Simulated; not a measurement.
Ideal-gas functions of AlF2HO (`[OH][Al]([F])[F]`) at 600 K and 1 bar, from a frequency run at PBE0-D4/def2-TZVP.

Molar mass 81.98 g/mol, point group Cs (symmetry number 1), electronic degeneracy 1, moments of inertia 75.635, 76.302, 151.937 u Å². Harmonic wavenumbers (cm⁻¹, unscaled): 231, 248, 294, 353, 628, 704, 941, 973, 3968.

Use S(trans) = R[1.5 ln M + 2.5 ln T − 1.1517]; rotational temperatures θ = 24.2544 K / I; S(rot) = R[ln(√π/σ · √(T³/θAθBθC)) + 1.5]; for each mode x = 1.438777 ν̃/T, S = R[x/(eˣ − 1) − ln(1 − e⁻ˣ)] and H = RT x/(eˣ − 1); 1 cm⁻¹ = 0.0119627 kJ/mol; R = 8.31446 J/(mol·K).

By hand: the entropy, in J/(mol·K).

Translation 178.3. Rotation: θ = 0.3207, 0.3179, 0.1596 K, giving 114.1. Vibration, mode by mode: 13.33, 12.76, 11.39, 9.94, 5.65, 4.88, 3.11, 2.93, 0.01, in all 64.0. Electronic 0.0. Sum 356.4 J/(mol·K).

By hand: H − E and G − E in kJ/mol, counted from the electronic energy.

Zero-point energy ½ × 8340 × 0.0119627 = 49.9; thermal vibration 20.6; translation, rotation and pV give 4 RT = 20.0. H − E = 90.5 kJ/mol, and G − E = 90.5 − 600 × 356.4/1000 = -123.3 kJ/mol.

Vibration gives 18 % of the entropy. The sum counts one conformer and one mirror image; others add a mixing term.

Wall times of runs on this molecule (5 atoms): PBE0-D4/def2-TZVP relaxation, 12 s; PBE0-D4/def2-TZVP vibrational analysis, 28 s. They ran on 2 threads of AMD EPYC 7R13. The hosts were shared with other jobs. The program was a development build.
